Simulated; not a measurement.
The numbers below are computed, except where a source is named.
All-electron atom: Hs XVII in [Xe] 4f14 5d10 5f8 6p6 (not the ground configuration). Code: a radial shooting solver on a logarithmic mesh with Libxc functionals. Model: scalar-relativistic Kohn-Sham, PBE, spin-polarised, spherical densities, point nucleus; open shells are filled with parallel spins first (spin-orbit coupling, left out, can overturn this in heavy ions).

X-ray form factor f0, the Fourier transform of the density (f0(0) = 92):

sin(theta)/lambda (1/angstrom)  f0 (electrons)
0.05                                    91.597
0.1                                     90.412
0.15                                    88.517
0.2                                     86.025
0.25                                    83.070
0.3                                     79.796
0.4                                     72.845
0.5                                     66.064
0.6                                     59.954
0.8                                     50.136
1                                       42.873
1.25                                    36.131
1.5                                     31.027
2                                       23.275

Run time: the run behind this needed 0.48 s (wall time) on one thread (processor not recorded).
